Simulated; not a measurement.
Results of a calculation; reference values are marked as such.
All-electron atom: Fm+ in [Xe] 4f14 5d10 5f12 6p6 7s1 7p2 (not the ground configuration).

Level of theory: scalar-relativistic Kohn-Sham, PBEsol, spin-unpolarised, spherical densities, point nucleus (a radial shooting solver on a logarithmic mesh with Libxc functionals).

Energy parts (eV):
total: -944790.02
kinetic: 1161006.44
electron-nucleus: -2436318.83
Hartree: 345271.07
exchange-correlation: -14748.69

Orbitals (lengths in bohr, moments of r in powers of bohr; <r^-3> diverges for s and p1/2):
\begin{tabular}{lrrrrr}
orbital & occ. & eigenvalue (eV) & <r> & <r^-3> & <r^4> \\ \hline
1s & 2 & -142972.1 & 0.01196 & - & 1.228e-07 \\
2s & 2 & -27642.80 & 0.05021 & - & 0.00001611 \\
2p & 6 & -22163.05 & 0.04812 & 68410 & 0.00001625 \\
3s & 2 & -7174.064 & 0.1299 & - & 0.0005675 \\
3p & 6 & -5683.862 & 0.1364 & 17160 & 0.0007313 \\
3d & 10 & -4567.527 & 0.1247 & 1750 & 0.0005721 \\
4s & 2 & -1927.895 & 0.2791 & - & 0.01101 \\
4p & 6 & -1443.659 & 0.3048 & 4714 & 0.01612 \\
4d & 10 & -1018.453 & 0.3150 & 445.3 & 0.01979 \\
4f & 14 & -588.2349 & 0.3047 & 102.7 & 0.02009 \\
5s & 2 & -459.1564 & 0.5660 & - & 0.1788 \\
5p & 6 & -303.9623 & 0.6433 & 1219 & 0.3065 \\
5d & 10 & -158.3986 & 0.7427 & 96.68 & 0.5878 \\
6s & 0 & -80.8452 & 1.230 & - & 4.057 \\
6p & 6 & -43.7305 & 1.530 & 198.6 & 10.20 \\
5f & 12 & -25.9821 & 1.051 & 12.13 & 3.490 \\
7s & 1 & -14.4540 & 3.048 & - & 156.3 \\
6d & 0 & -13.3334 & 2.333 & 8.040 & 66.14 \\
7p & 2 & -8.1114 & 4.063 & 23.49 & 494.3 \\
\end{tabular}

The highest occupied level is 7p at -8.111 eV. The configuration is held as typed, so some empty levels lie below it. The density falls to 0.001 e/bohr^3 at r = 5.30 bohr. Summed over all electrons, <r^2> = 92.51 bohr^2, which gives a Langevin (diamagnetic) susceptibility term of -73.3 x 10^-6 cm^3/mol.

Run time: the run behind this took 0.29 s (wall time) on one thread (processor not recorded).
